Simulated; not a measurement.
Values are calculated unless marked as measured or tabulated.
The uranium ion U2+, configuration [Rn] 5f4 (the NIST ground configuration).

Code: a radial shooting solver on a logarithmic mesh with Libxc functionals. Model: scalar-relativistic Kohn-Sham, LDA (Slater exchange, Perdew-Wang correlation), spin-polarised, spherical densities, finite nucleus; open shells are filled with parallel spins first (spin-orbit coupling, left out, can overturn this in heavy ions); Fermi nuclear charge, rms radius 5.8571 fm.

Energy parts (eV):
| part | energy |
|---|---|
| total | -760474.34 |
| kinetic | 892783.55 |
| electron-nucleus | -1923268.56 |
| Hartree | 282469.10 |
| exchange-correlation | -12458.43 |

Orbitals (lengths in bohr, moments of r in powers of bohr; r(90%) holds 90 % of the orbital's charge):
| orbital | occ. | eigenvalue (eV) | r(90%) |
|---|---|---|---|
| 1s up | 1 | -115843.1 | 0.0253 |
| 1s down | 1 | -115843.1 | 0.0253 |
| 2s up | 1 | -21671.25 | 0.0896 |
| 2s down | 1 | -21671.24 | 0.0896 |
| 2p up | 3 | -18028.21 | 0.0874 |
| 2p down | 3 | -18028.20 | 0.0874 |
| 3s up | 1 | -5478.067 | 0.217 |
| 3s down | 1 | -5477.761 | 0.217 |
| 3p up | 3 | -4466.153 | 0.228 |
| 3p down | 3 | -4465.838 | 0.228 |
| 3d up | 5 | -3583.189 | 0.214 |
| 3d down | 5 | -3582.937 | 0.214 |
| 4s up | 1 | -1401.320 | 0.458 |
| 4s down | 1 | -1401.089 | 0.458 |
| 4p up | 3 | -1070.474 | 0.498 |
| 4p down | 3 | -1070.262 | 0.498 |
| 4d up | 5 | -736.2135 | 0.530 |
| 4d down | 5 | -735.9821 | 0.530 |
| 4f up | 7 | -381.6505 | 0.550 |
| 4f down | 7 | -381.3230 | 0.550 |
| 5s up | 1 | -318.8314 | 0.943 |
| 5s down | 1 | -317.7424 | 0.941 |
| 5p up | 3 | -216.4070 | 1.07 |
| 5p down | 3 | -214.9936 | 1.07 |
| 5d up | 5 | -108.6276 | 1.29 |
| 5d down | 5 | -106.8548 | 1.29 |
| 5f up | 4 | -14.2825 | 2.51 |
| 5f down | 0 | -12.4492 | 2.64 |
| 6s up | 1 | -59.0678 | 2.11 |
| 6s down | 1 | -57.0888 | 2.12 |
| 6p up | 3 | -34.8991 | 2.64 |
| 6p down | 3 | -33.2885 | 2.68 |

The highest occupied level is 5f up at -14.282 eV. The electron density at the nucleus is 6.736e+06 e/bohr^3 (large components only). The density falls to 0.001 e/bohr^3 at r = 3.83 bohr. Spin moment in Bohr magnetons: 4.

The run behind this took 6 s on one thread (processor not recorded).
